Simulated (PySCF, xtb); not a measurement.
C3H6FNSi, SMILES F/C=C1/CN[SiH2]1.

xtb with GFN2-xTB at its own geometry gives an orbital gap of 3.85 eV and a dipole moment of 2.71 D.

Geometry: r2SCAN-D4/def2-SVP. The structure was generated by enumeration; whether it is a known compound was not checked.

Problem. What does PBE/def2-TZVP (PySCF) give? (The exact figures need the calculation; the answer reports its results.)

Solution. gap 4.22 eV (levels -5.42 and -1.19 eV), dipole 2.11 D.
